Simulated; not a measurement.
A CCSD(T) single point on CH$_{6}$OS$_{2}$Si (`CS[SiH](O)S`).

```yaml
crystal:
  periodic: [false, false, false]
  atoms:
    - {symbol: C, position_ang: [-1.213634, 0.098238, 1.555438]}
    - {symbol: S, position_ang: [0.292973, -0.765187, 1.013846]}
    - {symbol: Si, position_ang: [0.580060, 0.198651, -0.851392]}
    - {symbol: O, position_ang: [-0.486662, -0.215719, -2.025502]}
    - {symbol: S, position_ang: [2.535883, -0.346237, -1.505420]}
    - {symbol: H, position_ang: [-2.056961, -0.146346, 0.911327]}
    - {symbol: H, position_ang: [-1.425677, -0.246705, 2.566821]}
    - {symbol: H, position_ang: [-1.058544, 1.176671, 1.573856]}
    - {symbol: H, position_ang: [0.370794, 1.654444, -0.689433]}
    - {symbol: H, position_ang: [-0.527064, -1.144940, -2.263038]}
    - {symbol: H, position_ang: [3.054131, -0.319872, -0.265902]}
basis:
  gaussian: {orbitals: def2-TZVPP}
correlation: {method: ccsd_t}
```

```sh
$ dft run in.yaml --threads 4 --pin off --events-out ev --progress --plain --max-ram 10444MiB
```

Output of the program, abridged:

```
Functional definition: HF
1576 factors; integrals over basis functions are off by at most 1.1e-3 eV
mean field evaluation 1: about -32661.0804 eV, gradient 4.0e1 eV
mean field evaluation 2: about -32661.4342 eV, gradient 4.0e1 eV
mean field evaluation 4: about -32665.0400 eV, gradient 4.1e0 eV
mean field evaluation 8: about -32665.1194 eV, gradient 3.1e-1 eV
mean field evaluation 16: about -32665.1199 eV, gradient 1.0e-6 eV
mean field -32665.11993530 eV, -1200.4210164088 hartree, gradient 1.0e-6 eV, S^2 0.000000; 0 other end points of the search recorded, 0 dependent functions left out
17 core orbitals not correlated: weight in the atoms' cores, before any rotation towards them, 1.000 or more for the frozen orbitals, at most 0.000 for the correlated occupied ones
reference -32665.11993530 eV, -1200.4210164088 hartree; 16, 16 occupied and 239, 239 virtual orbitals, 1576 factors
second order -24.28808409 eV of doubles, -0.00000000 eV of singles
cycle   1  -25.08532828 eV  change   -8.0e-1 eV  update   1.1e-1
cycle   2  -25.68628499 eV  change   -6.0e-1 eV  update   3.0e-2
cycle   3  -25.80413353 eV  change   -1.2e-1 eV  update   1.5e-2
cycle   4  -25.79504831 eV  change    9.1e-3 eV  update   3.4e-3
cycle   5  -25.79356682 eV  change    1.5e-3 eV  update   1.5e-3
cycle   6  -25.79372124 eV  change   -1.5e-4 eV  update   4.5e-4
cycle   7  -25.79345363 eV  change    2.7e-4 eV  update   1.7e-4
cycle   8  -25.79343183 eV  change    2.2e-5 eV  update   5.5e-5
cycle   9  -25.79345121 eV  change   -1.9e-5 eV  update   2.1e-5
perturbative correction -1.09721529 eV, -0.0403219182 hartree
Total energy: -32692.01060180 eV, -1201.4092301756 hartree
```

It took 3.3 min on 4 threads of an Arm Neoverse V1 on a shared host, with 6.7 GiB of host memory at the peak.

MP2 recovers 90.3 % of the CCSD(T) correlation energy and the triples give 4.1 %; T1 = 0.0114.
